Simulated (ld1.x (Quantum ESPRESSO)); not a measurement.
**Building the PAW potential for uranium (PBEsol, non-relativistic).**

Input for ld1.x (Quantum ESPRESSO) 7.5:

```
&input
   title='U', zed=92., rel=0, dft='PBESOL', iswitch=3,
   config='[Rn] 5f3 6d1.5 7s1.5 7p0',
   nld=4, rlderiv=4.05, eminld=-5.0, emaxld=5.0, deld=0.02
 /
 &inputp
   pseudotype=3, lpaw=.true., tm=.true., lloc=-2, rcloc=2.75,
   nlcc=.true., new_core_ps=.true.,
   which_augfun='GAUSS', rmatch_augfun=0.80,
   file_pseudopw='U.UPF', file_wfcaegen='ae.wfc', file_wfcncgen='nc.wfc', file_beta='beta', file_chi='chi', file_wfcusgen='us.wfc'
 /
8
6S  1  0   2.00   0.00  2.30  2.45  0.0
7S  2  0   1.50   0.00  2.30  2.45  0.0
6P  2  1   6.00   0.00  3.15  3.55  0.0
7P  3  1   0.00   0.00  3.15  3.55  0.0
6D  3  2   1.50   0.00  2.70  3.75  0.0
6D  3  2   0.00   0.15  2.70  3.75  0.0
5F  4  3   3.00   0.00  1.10  1.45  0.0
5F  4  3   0.00   3.50  1.10  1.45  0.0
 &test
   configts(1)='5f3 6s2 6p6 6d1.5 7s1.5 7p0'
 /
```

Command:

```bash
ld1.x < U.in > U.out
```

The program printed (shortened: banner, matrices, multipoles, cross overlaps and the repeated all-electron block are left out):

```
Program LD1 v.7.5
     --------------------------- All-electron run ----------------------------

     U

     atomic number is 92.00
     dft =PBESOL   lsd =0 sic =0 latt =0  beta=0.20 tr2=1.0E-14
     Exchange-correlation= PBESOL
                           (   1   4  10   8   0   0   0)
     mesh =1291 r(mesh) =  99.80432 a.u. xmin = -7.00 dx = 0.01250
     1 Ry =  13.60569312 eV

     n l     nl                  e(Ry)          e(Ha)          e(eV)
     1 0     1S 1( 2.00)     -7381.1167     -3690.5584   -100425.2093
     2 0     2S 1( 2.00)     -1279.7965      -639.8982    -17412.5181
     2 1     2P 1( 6.00)     -1238.2370      -619.1185    -16847.0728
     3 0     3S 1( 2.00)      -322.2302      -161.1151     -4384.1656
     3 1     3P 1( 6.00)      -301.8928      -150.9464     -4107.4611
     4 0     4S 1( 2.00)       -81.0379       -40.5190     -1102.5771
     4 1     4P 1( 6.00)       -71.6618       -35.8309      -975.0084
     3 2     3D 1(10.00)      -263.8670      -131.9335     -3590.0933
     5 0     5S 1( 2.00)       -17.5859        -8.7930      -239.2690
     5 1     5P 1( 6.00)       -13.9677        -6.9839      -190.0407
     4 2     4D 1(10.00)       -54.1773       -27.0886      -737.1195
     6 0     6S 1( 2.00)        -2.5751        -1.2875       -35.0358
     5 2     5D 1(10.00)        -7.6574        -3.8287      -104.1848
     4 3     4F 1(14.00)       -29.9654       -14.9827      -407.7004
     6 1     6P 1( 6.00)        -1.5739        -0.7869       -21.4138
     5 3     5F 1( 3.00)        -0.6540        -0.3270        -8.8981
     6 2     6D 1( 1.50)        -0.2330        -0.1165        -3.1696
     7 0     7S 1( 1.50)        -0.2300        -0.1150        -3.1290
     7 1     7P 1( 0.00)        -0.0891        -0.0445        -1.2116

     final scf error:  2.9E-15 reached in  42 iterations

     Etot =  -51326.412271 Ry,  -25663.206136 Ha, -698331.414465 eV

     Ekin =   51315.063406 Ry,   25657.531703 Ha,  698177.005285 eV
     Encl = -121770.975773 Ry,  -60885.487887 Ha,-1656778.527658 eV
     Eh   =   19989.282318 Ry,    9994.641159 Ha,  271968.040961 eV
     Exc  =    -859.782221 Ry,    -429.891111 Ha,  -11697.933052 eV

     normalization and overlap integrals

     s(1S/1S) =  1.000000  <r> =   0.0164  <r2> =    0.0004  r(max) =   0.0109
     s(2S/2S) =  1.000000  <r> =   0.0688  <r2> =    0.0055  r(max) =   0.0588
     s(2P/2P) =  1.000000  <r> =   0.0580  <r2> =    0.0041  r(max) =   0.0458
     s(3S/3S) =  1.000000  <r> =   0.1713  <r2> =    0.0334  r(max) =   0.1597
     s(3P/3P) =  1.000000  <r> =   0.1625  <r2> =    0.0305  r(max) =   0.1500
     s(4S/4S) =  1.000000  <r> =   0.3659  <r2> =    0.1505  r(max) =   0.3467
     s(4P/4P) =  1.000000  <r> =   0.3653  <r2> =    0.1511  r(max) =   0.3467
     s(3D/3D) =  1.000000  <r> =   0.1408  <r2> =    0.0231  r(max) =   0.1169
     s(5S/5S) =  1.000000  <r> =   0.7565  <r2> =    0.6385  r(max) =   0.7158
     s(5P/5P) =  1.000000  <r> =   0.7892  <r2> =    0.6980  r(max) =   0.7432
     s(4D/4D) =  1.000000  <r> =   0.3616  <r2> =    0.1501  r(max) =   0.3339
     s(6S/6S) =  1.000000  <r> =   1.6911  <r2> =    3.1932  r(max) =   1.5345
     s(5D/5D) =  1.000000  <r> =   0.8795  <r2> =    0.8771  r(max) =   0.8011
     s(4F/4F) =  1.000000  <r> =   0.3487  <r2> =    0.1419  r(max) =   0.2839
     s(6P/6P) =  1.000000  <r> =   1.9080  <r2> =    4.0963  r(max) =   1.6959
     s(5F/5F) =  1.000000  <r> =   1.3113  <r2> =    2.0936  r(max) =   0.9908
     s(6D/6D) =  1.000000  <r> =   3.0613  <r2> =   11.1860  r(max) =   2.2892
     s(7S/7S) =  1.000000  <r> =   4.7869  <r2> =   25.8601  r(max) =   4.1194
     s(7P/7P) =  1.000000  <r> =   6.2876  <r2> =   45.2022  r(max) =   5.2237

     ------------------------ End of All-electron run ------------------------

     --------------------- Generating PAW atomic setup --------------------

      Generating local potential from pseudized AE potential:
      Matching radius rcloc =   2.7500
      Enforcing V''(0)=0 (lloc=-2)

      Local pseudo, rcloc= 2.727 Estimated cut-off energy=     4.36 Ry

      Computing core charge for nlcc:

       r > 1.18 : true rho core
      Core charge pseudized with two Bessel functions
      Integrated core pseudo-charge :  28.66
      Wfc-us  6S rcutus= 2.468  Estimated cut-off energy=     8.93 Ry
      Wfc-us  7S rcutus= 2.468  Estimated cut-off energy=    17.34 Ry
      Wfc-us  6P rcutus= 3.590  Estimated cut-off energy=     6.90 Ry
      Wfc-us  7P rcutus= 3.590  Estimated cut-off energy=    12.87 Ry
      Wfc-us  6D rcutus= 3.774  Estimated cut-off energy=     8.18 Ry
      Wfc-us  6D rcutus= 3.774  Estimated cut-off energy=    12.05 Ry
      Wfc-us  5F rcutus= 1.460  Estimated cut-off energy=    73.78 Ry
      Wfc-us  5F rcutus= 1.460  Estimated cut-off energy=   116.20 Ry

     Required augmentation: GAUSS   radius:    0.800000
     Message from routine us2paw:
     GAUSS augmentation functions are ususally harder than BESSEL; use BESSEL instead unless you have discontinuity in local potential

     Estimated PAW energy = -940.855651 Ryd

     ------------------- End of pseudopotential generation -------------------

     Computing logarithmic derivative in   4.04298
     Computing logarithmic derivative in   4.04298
     Computing the partial wave expansion
     R is outside the sphere for l=    0 j= 0.00
     R is outside the sphere for l=    0 j= 0.00
     R is outside the sphere for l=    1 j= 0.00
     R is outside the sphere for l=    1 j= 0.00
     R is outside the sphere for l=    2 j= 0.00
     R is outside the sphere for l=    2 j= 0.00
     R is outside the sphere for l=    3 j= 0.00
     R is outside the sphere for l=    3 j= 0.00

     ---------------------- Testing the pseudopotential ----------------------

     U

     atomic number is 92.00   valence charge is 14.00
     dft = SLA  PW   PSX  PSC   lsd =0 sic =0 latt =0  beta=0.20 tr2=1.0E-14
     mesh =1291 r(mesh) =  99.80432 xmin = -7.00 dx = 0.01250

     n l     nl             e AE (Ry)        e PS (Ry)    De AE-PS (Ry)
     4 3     5F   1( 3.00)       -0.65400       -0.65400        0.00000
     1 0     6S   1( 2.00)       -2.57509       -2.57509        0.00000
     2 1     6P   1( 6.00)       -1.57388       -1.57388        0.00000
     3 2     6D   1( 1.50)       -0.23296       -0.23296        0.00000
     2 0     7S   1( 1.50)       -0.22998       -0.22998        0.00000
     3 1     7P   1( 0.00)       -0.08905       -0.08905       -0.00000

     eps = 4.7E-15  iter =  3

     Etot =  -51326.412271 Ry,  -25663.206136 Ha, -698331.414465 eV
     Etotps =  -940.855651 Ry,    -470.427826 Ha,  -12800.993263 eV

     Ekin =     203.226410 Ry,     101.613205 Ha,    2765.036168 eV
     Encl =    -369.967624 Ry,    -184.983812 Ha,   -5033.665954 eV
     Ehrt =      85.667784 Ry,      42.833892 Ha,    1165.569576 eV
     Ecxc =    -859.782221 Ry,    -429.891111 Ha,  -11697.933052 eV
     (Ecc =     -81.197385 Ry,     -40.598693 Ha,   -1104.746707 eV)

     ---------------------- End of pseudopotential test ----------------------
```

Generation and configuration tests took about 1.5 s on one core of a shared server CPU.

Transferability test of the new file with ld1.x, input:

```
&input
   title='U', zed=92., rel=0, dft='PBESOL', iswitch=2,
   config='[Rn] 5f3 6d1.5 7s1.5 7p0'
 /
 &test
   file_pseudo='U.UPF', nconf=8,
   configts(1)='5f3 6s2 6p6 6d1.5 7s1.5 7p0',
   configts(2)='5f3 6s2 6p6 6d1 7s2 7p0',
   configts(3)='5f3 6s2 6p6 6d1 7s1 7p0',
   configts(4)='5f3 6s2 6p6 6d1 7s0 7p0',
   configts(5)='5f3 6s2 6p5 6d1 7s2 7p0',
   configts(6)='5f3 6s2 6p6 6d1 7s1 7p1',
   configts(7)='5f3 6s2 6p6 6d1 7s1.5 7p0',
   configts(8)='5f3 6s2 6p6 6d1 7s0 7p2'
 /
```

```bash
ld1.x < U.test.in > U.test.out
```

Pseudopotential blocks of its output, shortened (energy terms left out):

```
     ---------------------- Testing the pseudopotential ----------------------

     n l     nl             e AE (Ry)        e PS (Ry)    De AE-PS (Ry)
     4 3     5F   1( 3.00)       -0.65400       -0.65400       -0.00000
     1 0     6S   1( 2.00)       -2.57509       -2.57509       -0.00000
     2 1     6P   1( 6.00)       -1.57388       -1.57388       -0.00000
     3 2     6D   1( 1.50)       -0.23296       -0.23296       -0.00000
     2 0     7S   1( 1.50)       -0.22998       -0.22998       -0.00000
     3 1     7P   1( 0.00)       -0.08905       -0.08905       -0.00000

     eps = 2.1E-15  iter =  1

     Etot =  -51326.412273 Ry,  -25663.206136 Ha, -698331.414488 eV
     Etotps =  -940.855651 Ry,    -470.427825 Ha,  -12800.993257 eV

     ---------------------- End of pseudopotential test ----------------------
```

The test run then stopped with an error in new_paw_hamiltonian: “negative rho”.
